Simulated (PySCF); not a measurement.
# Vertical excitation energies

W(N2)(CO)5, C₅N₂O₅W (singlet state).
SMILES: `N#[N]->[W](<-[C-]#[O+])(<-[C-]#[O+])(<-[C-]#[O+])(<-[C-]#[O+])<-[C-]#[O+]`

Level of theory: PySCF 2.14.0, density-fitted response routines, TDDFT CAM-B3LYP/def2-SVPD, vertical, gas phase, core orbitals frozen in the response, def2 core potentials past Kr. Isolated species at its PBE0-D3(BJ)/def2-SVP geometry, gas phase. Spin–orbit coupling is left out.

Q: Predict the UV-vis stick spectrum at this level.

A: 

| state | E (eV) | λ (nm) | ν̃ (cm⁻¹) | f | main configurations (H = HOMO, L = LUMO) |
| --- | --- | --- | --- | --- | --- |
| S1 | 3.33 | 372.0 | 26880 | 0.0000 | H-2→L (90%) |
| S2 | 3.43 | 361.0 | 27700 | 0.0096 | H-1/H→L (≥78%), H-2→L+1/L+2 (≥16%) |
| S3 | 3.44 | 360.9 | 27710 | 0.0093 | H-1/H→L (≥77%), H-2→L+1/L+2 (≥17%) |
| S4 | 3.51 | 353.3 | 28310 | 0.0000 | H-1/H→L+1/L+2 (≥95%) |
| S5 | 3.65 | 340.1 | 29400 | 0.0000 | H-1/H→L+1/L+2 (≥86%), H-2→L (9%) |
| S6 | 3.67 | 337.6 | 29620 | 0.0000 | H-1/H→L+1/L+2 (99%) |
| S7 | 4.02 | 308.2 | 32440 | 0.021 | H-1/H→L+1/L+2 (≥58%), H-1/H→L+3 (≥21%) |
| S8 | 4.13 | 300.5 | 33270 | 0.0004 | H-1/H→L+3 (≥48%), H-1/H→L+4 (≥44%) |
| S9 | 4.13 | 300.0 | 33340 | 0.019 | H-2→L+1/L+2 (49%), H-1/H→L+5 (39%), H-1/H→L (9%) |
| S10 | 4.14 | 299.8 | 33350 | 0.019 | H-2→L+1/L+2 (≥49%), H-1/H→L+5 (≥38%), H-1/H→L (≥9%) |

Triplets (Tamm–Dancoff): T1 3.04 eV, H-1/H→L (≥93%); T2 3.05 eV, H-1/H→L (≥93%); T3 3.20 eV, H-2→L (88%).

The lowest singlet lies at 3.33 eV (372 nm, ultraviolet) and is dark (f under 0.0005); its leading configuration is HOMO-2→LUMO (90%). The most intense listed level is S9/S10 at 4.13 eV (300 nm, f = 0.038 summed), 0.80 eV above S1. It is the last of those listed, so stronger ones may follow. S2/S3 and S8/S9/S10 lie within about 0.01 eV of each other in each set; the point group C4v has degenerate representations, and within a degenerate level the listed configurations can mix freely. For S1 the Löwdin share of tungsten is 49% in HOMO-2 and at most 12% in LUMO; for S9 the Löwdin share of tungsten is 49% in HOMO-2 and at most 8% in LUMO+1. Weighted by f, the mean energy of these states is 3.94 eV. Orbital energies (eV): HOMO-3 -13.43, HOMO-2 -8.18, HOMO-1 -7.99, HOMO -7.99, LUMO -1.27, LUMO+1 -0.95, LUMO+2 -0.95. Of the 10 states listed, 3 reach f = 0.01 and 5 stay under 0.0005. No computed singlet lies in the visible range (380 to 750 nm); the lowest, at 372 nm, stands 0.07 eV above its violet end (3.26 eV); a Tamm–Dancoff triplet lies at 407 nm, without intensity as long as spin–orbit coupling is left out. All these states lie below the vertical ionisation energy of 8.39 eV (ΔSCF). Orbitals of the list HOMO-3 to LUMO+2 that lie within 0.01 eV of each other are written together with a slash and their weights summed (≥ marks a lower bound); for degenerate orbitals outside that list single weights are arbitrary. The window holds the lowest 10 singlets.

The run took 6.6 min wall (with the writing of density and orbital grids) on one thread of an Arm Neoverse V2, shared host with 96 logical CPUs at a one-minute load of 64, and the process peaked at 1.8 GiB of memory.
